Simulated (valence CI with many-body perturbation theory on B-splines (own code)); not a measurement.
# Cm XXXIII: electric-dipole lines

Level of theory: relativistic CI+MBPT: four valence electrons over a frozen Dirac-Fock core [Kr] 4d10 4f14, a basis of 11 s, 11 p, 9 d, 7 f, 5 g, 2 h, 1 i functions for each j, with the one-electron correlation potential Σ1, the two-electron term Σ2, the three-electron term Σ3, Breit, model QED; selected CI, second order for the rest (own B-spline code, finite nucleus).

No measured spectrum was set against this ion. As an estimate, large intervals hold to a few tenths of a per cent, small ones and those within an open d or f shell to about a per cent. The list stops below the first excitations out of the core.

Lines 1 to 8 of 8 in falling wavelength, among levels below 1638300 cm⁻¹, chosen from the strongest by gf and those to the six lowest levels. Wavelengths and rates use the calculated energies. Electric multipoles are in the length gauge, E1 and E2 with the static RPA response of the core. Weak lines are less certain than strong ones. Lines between different terms over intervals too small for the method are left out, as are lines whose strength nearly cancels. The highest levels of a list are the least certain.

Levels are named by their leading jj configuration (3d3/2^4 stands for four electrons in 3d with j = 3/2), which in mixed levels can hold well under half, so a name can repeat and another be missing.

```
λ vac (nm)                   Upper                   Lower   A (s⁻¹)  S (a.u.) with core polarisation  S without
     109.6      (5s^2 5p3/2^2) J=2  (5s 5p1/2^2 5p3/2) J=1  3.92e+05                         1.27e-03   1.50e-03
     71.25      (5s^2 5p3/2^2) J=0  (5s 5p1/2^2 5p3/2) J=1  1.91e+06                         3.40e-04   4.04e-04
     60.29      (5s^2 5p3/2^2) J=2  (5s 5p1/2^2 5p3/2) J=2  1.55e+06                         8.39e-04   9.88e-04
     17.23  (5s 5p1/2^2 5p3/2) J=2  (5s^2 5p1/2 5p3/2) J=2  1.07e+10                         1.35e-01   1.60e-01
     16.58  (5s 5p1/2^2 5p3/2) J=2  (5s^2 5p1/2 5p3/2) J=1  1.22e+10                         1.37e-01   1.63e-01
     15.26  (5s 5p1/2^2 5p3/2) J=1  (5s^2 5p1/2 5p3/2) J=2  3.38e+10                         1.78e-01   2.11e-01
     14.76  (5s 5p1/2^2 5p3/2) J=1  (5s^2 5p1/2 5p3/2) J=1  9.00e+09                         4.28e-02   5.04e-02
     7.112  (5s 5p1/2^2 5p3/2) J=1      (5s^2 5p1/2^2) J=0  4.50e+11                         2.40e-01   2.80e-01
```

Cost: the run behind this needed 1.7 min on one thread of Arm Neoverse V1. The host was shared with other jobs, which can slow a run.
